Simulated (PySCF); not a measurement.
Predicted microwave data (CAM-B3LYP/def2-SVPD in PySCF (dipole) on a GFN2-xTB geometry, gas phase) for one isomer of C5H8FNSi:

| Property | Result |
| --- | --- |
| Rotational constants | A = 2226, B = 1107, C = 996.4 MHz |
| Dipole components | \|μa\| = 2.23 D, \|μb\| = 3.69 D, \|μc\| = 1.92 D |
| Inertial defect | -176.29 u·Å² |
| κ | -0.82 |

**Question.** Which candidate fits, each taken in the one conformer that was computed?
A. `[CH:1]#[C:2][C@@H:3]1[CH2:4][Si@H:5]([CH2:6][F:7])[NH:8]1` with C4–Si5–C6–F7 177°, C2–C3–C4–Si5 -127°, C3–C4–Si5–C6 119°, C4–Si5–N8–C3 -8°, C2–C3–N8–Si5 130°
B. `[N:1]#[C:2][C@:3]1([F:4])[CH2:5][CH2:6][CH2:7][SiH2:8]1` with C2–C3–C5–C6 -160°, C3–C5–C6–C7 51°, C5–C6–C7–Si8 -40°, C6–C7–Si8–C3 16°
C. `[CH3:1][C@H:2]([SiH3:3])/[C:4]([C:5]#[N:6])=[CH:7]/[F:8]` with C1–C2–C4–C5 53°

**Answer.** C. It is C[C@H]([SiH3])/C(C#N)=C/F, an asymmetric top, point group C1. The candidates at the same level (rigid rotor, commonest isotopes):

```csv
SMILES,A (MHz),B (MHz),C (MHz),μa (D),μb (D),μc (D),Δ (u·Å²),point group,rotor
N#C[C@]1(F)CCC[SiH2]1,2625,1389,1241,4.73,0.13,0.54,-149.05,C1,asymmetric top
C#C[C@@H]1C[Si@H](CF)N1,3923,852.4,801.3,1.22,0.52,0.59,-91.04,C1,near-prolate asymmetric top
C[C@H]([SiH3])/C(C#N)=C/F,2226,1107,996.4,2.23,3.69,1.92,-176.29,C1,asymmetric top
```

`C#C[C@@H]1C[Si@H](CF)N1` has A 76 % too high; `N#C[C@]1(F)CCC[SiH2]1` has B 25 % too high. No structure here is proved a minimum.

Cost: 3 timed runs behind this (TDDFT CAM-B3LYP/def2-SVPD; inputs of 16 atoms) took 73 s to 2.4 min of wall time each, on one thread of Arm Neoverse V1 or Intel Xeon at 2.5 GHz. The hosts were shared with other jobs, which can slow a run.
